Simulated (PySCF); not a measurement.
Precursor series Zn F-N(CH3)2. Gas-phase values, no solvent. One relaxed conformer stands for each flexible species; it need not be the lowest.

The charge on the central atom (meta-Löwdin) from two functionals at the same geometries (TPSS-D3(BJ)/def2-SVP), both in PySCF: PBE-D3(BJ)/def2-TZVP and B3LYP-D3(BJ)/def2-TZVP. B3LYP has the VWN-RPA correlation part, as in Gaussian. 

| species | B3LYP-D3(BJ)/def2-TZVP (e) |
|---|---|
| 0 of 2 F replaced by N(CH3)2 ([Zn(F)2]) | 1.43 |
| 1 of 2 F replaced by N(CH3)2 | 1.25 |
| 2 of 2 F replaced by N(CH3)2 ([Zn(N(CH3)2)2]) | 1.12 |

Task: What does PBE-D3(BJ)/def2-TZVP give for each?

Result: 
- 0 of 2 F replaced by N(CH3)2 ([Zn(F)2]): 1.37
- 1 of 2 F replaced by N(CH3)2: 1.20
- 2 of 2 F replaced by N(CH3)2 ([Zn(N(CH3)2)2]): 1.07
Over these rows, drawn at random from the members with no instability flagged (it was tested for open shells, ions and some series alone), PBE minus B3LYP-D3(BJ): mean -0.05 e, from -0.06 e to -0.05 e.
